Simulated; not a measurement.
Coulomb parameter of the 5f shell of the californium ion Cf+ in the model configuration [Rn] 5f8 7s1 7p2, as a second difference U = [E(n + 0.25) + E(n - 0.25) - 2 E(n)] / (0.25)^2 with all orbitals relaxed. "Bare": the charge of the atom changes with n. "Screened": the 7p shell takes up the change at fixed total charge, which measures U(5f,5f) + U(7p,7p) - 2 U(5f,7p). Calculated with a radial shooting solver on a logarithmic mesh with Libxc functionals: scalar-relativistic Kohn-Sham, BLYP, spin-unpolarised, spherical densities, finite nucleus; Fermi nuclear charge, rms radius 5.84 fm (estimated from 0.836 A^(1/3) + 0.57 fm).

case,configuration,E - E(n) (eV)
start,[Rn] 5f8 7s1 7p2,0.000
bare +0.25,[Rn] 5f8.25 7s1 7p2,-5.877
bare -0.25,[Rn] 5f7.75 7s1 7p2,6.743
screened +0.25,[Rn] 5f8.25 7s1 7p1.75,-4.154
screened -0.25,[Rn] 5f7.75 7s1 7p2.25,4.562

U(bare) = 13.865 eV, U(screened by 7p) = 6.529 eV, against the Slater integral F0(5f,5f) = 22.673 eV with frozen orbitals.

Timing: 5 timed runs behind this needed 0.14 to 0.15 s of wall time each (median 0.14 s), on one thread (processor not recorded).
